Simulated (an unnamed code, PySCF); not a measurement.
Breaking the Zn1–H2 bond in FHZn (SMILES [F][ZnH]) (multiplicity 1 held, fragments rigid). Energies count from the point at 1.505 Å.
Geometry at that point (charge 0, multiplicity 1):
```xyz
3

Zn     0.000     0.000    -0.358
H      0.000     0.000    -1.864
F      0.000     0.000     1.401
```

R- and RO- levels are restricted; in cc, def2 and unpolarised 6-31G sets they are followed outwards from rest. U- levels take the lowest unrestricted solution at each point, which mixes spins at long bonds. Active spaces are followed from a long bond inwards. Curves can end on different states.

Frozen-core correlation. Rows in 3-21G carry no dispersion term and start afresh at each structure; the Pople sets are all-electron and without relativity.

Run with the unnamed code (Gaussian orbitals); PySCF for 3-21G rows. Values without a source in brackets are computed.

```csv
level,energy at R = 4.817 Å (kcal/mol)
R-HF/3-21G,149.66
U-HF/def2-TZVPP,57.13
U-PBE/def2-TZVPP,80.83
R-B3LYP/def2-TZVPP,116.61
R-MP2/def2-TZVPP,119.33
R-SCS-MP2/def2-TZVPP,[?]
R-CCSD(T)/def2-TZVPP,73.05
"FIC-NEVPT4(SD) on CASSCF(2,2)/def2-TZVPP",80.70
"FIC-MRCISD+Q on CASSCF(2,2)/def2-TZVPP",80.88
```

At this long bond R-CCSD(T) (73.05 kcal/mol) falls below the two multireference values (80.70 and 80.88), which is a failure of coupled cluster on a closed-shell reference and not the bond's true energy.

Question: Complete the blanks.

Answer: 
- R-SCS-MP2/def2-TZVPP, energy at R = 4.817 Å (kcal/mol): 110.58

Doubts at one or more of the structures used: a restricted determinant that unrestricted orbitals would lower (R-HF/3-21G, R-B3LYP/def2-TZVPP, R-MP2/def2-TZVPP, R-SCS-MP2/def2-TZVPP, R-CCSD(T)/def2-TZVPP); a spin-contaminated determinant (U-HF/def2-TZVPP, U-PBE/def2-TZVPP); other coupled-cluster roots lie near (R-CCSD(T)/def2-TZVPP); T1 above 0.05 (R-CCSD(T)/def2-TZVPP).

The unnamed code is an electronic-structure program.
